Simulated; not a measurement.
Q: All-electron atom: the moscovium ion Mc0.8+ in [Rn] 5f14 6d10 7s(up 1, down 0.2) 7p3 (fractional occupations, a model configuration). All-electron calculation, non-relativistic Kohn-Sham, PBE, spin-polarised, spherical densities, point nucleus; open shells are filled with parallel spins first (spin-orbit coupling, left out, can overturn this in heavy ions); relativity is left out, which matters for an element this heavy. Program: a radial shooting solver on a logarithmic mesh with Libxc functionals. Some entries of the table are withheld. Estimate them.

orbital  occ.  eigenvalue (eV)  <r> (bohr)
1s up       1        -159675.4     0.01313
1s down     1        -159675.3     0.01313
2s up       1        -28999.07     0.05451
2s down     1        -28999.06     0.05451
2p up       3        -28259.61     0.04585
2p down     3        -28259.59     0.04585
3s up       1        -7899.312      0.1335
3s down     1        -7899.295      0.1335
3p up       3        -7519.497      0.1259
3p down     3        -7519.475      0.1259
3d up       5        -6809.172      0.1082
3d down     5        -6809.153      0.1082
4s up       1        -2276.794      0.2743
4s down     1        -2276.765      0.2743
4p up       3        -2088.004      0.2709
4p down     3        -2087.973      0.2709
4d up       5        -1732.650      0.2616
4d down     5        -1732.621      0.2616
4f up       7        -1231.048      0.2398
4f down     7        -1231.021      0.2398
5s up       1        -585.1252      0.5316
5s down     1        -585.0715      0.5316
5p up       3        -501.0723      0.5426
5p down     3        -501.0153      0.5425
5d up       5        -347.5020      0.5680
5d down     5        -347.4371      0.5680
5f up       7        -148.2857      0.6307
5f down     7        -148.2010      0.6306
6s up       1        -111.4396       1.087
6s down     1        -111.2745       1.086
6p up       3              (1)       1.165
6p down     3              (2)       1.163
6d up       5         -34.7396       1.423
6d down     5         -34.2865       1.408
7s up       1         -16.6899         (3)
7s down   0.2         -14.5316         (4)
7p up       3              (5)       3.104
7p down     0              (6)       3.142

A: 
(1) 6p up eigenvalue (eV): -82.1285
(2) 6p down eigenvalue (eV): -81.9353
(3) 7s up <r> (bohr): 2.643
(4) 7s down <r> (bohr): 2.627
(5) 7p up eigenvalue (eV): -10.5963
(6) 7p down eigenvalue (eV): -8.3647

Run time: the run behind this took 0.31 s (wall time) on one thread (processor not recorded).
